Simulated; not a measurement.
Values are calculated unless marked as measured or tabulated.
The tennessine ion Ts1.25+, 115.75 electrons, occupied as [Rn] 5f14 6d10 7p(up 2.5, down 2.5) 7s(up 0.5, down 0.25) (fractional occupations, a model configuration). Level of theory: scalar-relativistic Kohn-Sham, BLYP, spin-polarised, spherical densities, point nucleus (a radial shooting solver on a logarithmic mesh with Libxc functionals).

Radial electron density D(r) = 4 pi r^2 rho(r):

| r (bohr) | D(r) (e/bohr) | spin D(r) |
|---|---|---|
| 0.001284 | 117.0 | 0.00203 |
| 0.001507 | 130.6 | 0.00219 |
| 0.001755 | 143.6 | 0.00231 |
| 0.002059 | 157.0 | 0.00239 |
| 0.002397 | 168.8 | 0.00241 |
| 0.002813 | 179.5 | 0.00235 |
| 0.003301 | 187.7 | 0.00218 |
| 0.003843 | 192.3 | 0.00192 |
| 0.00451 | 193.3 | 0.00155 |
| 0.00525 | 190.2 | 0.00111 |
| 0.006161 | 183.2 | 0.000638 |
| 0.00723 | 173.5 | 0.000233 |
| 0.008417 | 163.9 | 0.0000277 |
| 0.009878 | 156.4 | 0.000133 |
| 0.0115 | 154.8 | 0.000634 |
| 0.01349 | 161.8 | 0.00159 |
| 0.01584 | 178.6 | 0.00283 |
| 0.01844 | 201.5 | 0.00392 |
| 0.02163 | 227.1 | 0.00448 |
| 0.02519 | 244.9 | 0.00402 |
| 0.02956 | 249.4 | 0.00244 |
| 0.03441 | 238.1 | 0.000520 |
| 0.04038 | 216.3 | -0.000571 |
| 0.04738 | 198.6 | 0.000642 |
| 0.05516 | 198.7 | 0.00389 |
| 0.06473 | 218.6 | 0.00722 |
| 0.07536 | 242.3 | 0.00726 |
| 0.08844 | 248.8 | 0.00330 |
| 0.1038 | 225.8 | -0.000208 |
| 0.1208 | 191.6 | 0.00260 |
| 0.1418 | 172.8 | 0.0109 |
| 0.1651 | 182.1 | 0.0139 |
| 0.1937 | 197.0 | 0.00588 |
| 0.2255 | 185.0 | -0.00119 |
| 0.2646 | 141.8 | 0.00873 |
| 0.3105 | 98.97 | 0.0265 |
| 0.3615 | 83.25 | 0.0229 |
| 0.4242 | 85.83 | 0.000320 |
| 0.4939 | 84.55 | 0.00132 |
| 0.5796 | 70.26 | 0.0395 |
| 0.6801 | 51.76 | 0.0623 |
| 0.7918 | 38.84 | 0.0324 |
| 0.9292 | 30.36 | -0.00751 |
| 1.082 | 23.85 | 0.0173 |
| 1.269 | 17.17 | 0.112 |
| 1.49 | 11.51 | 0.199 |
| 1.734 | 7.784 | 0.215 |
| 2.035 | 5.352 | 0.163 |
| 2.369 | 3.811 | 0.0931 |
| 2.78 | 2.514 | 0.0358 |
| 3.237 | 1.493 | 0.00805 |
| 3.798 | 0.7171 | -0.00124 |
| 4.457 | 0.2738 | -0.00192 |
| 5.189 | 0.08527 | -0.000942 |
| 6.089 | 0.01822 | -0.000273 |
| 7.089 | 0.002997 | -0.0000566 |
| 8.319 | 0.0002996 | -0.00000702 |

D(r) has 5 maxima, at r = 0.00430, 0.0284, 0.0850, 0.198, 0.452 bohr, and minima at 0.0110, 0.0513, 0.144, 0.373 bohr, inside which lie 1.76, 10.41, 30.23, 62.91 electrons.

Timing: the run behind this took 0.56 s of wall time on one thread (processor not recorded).
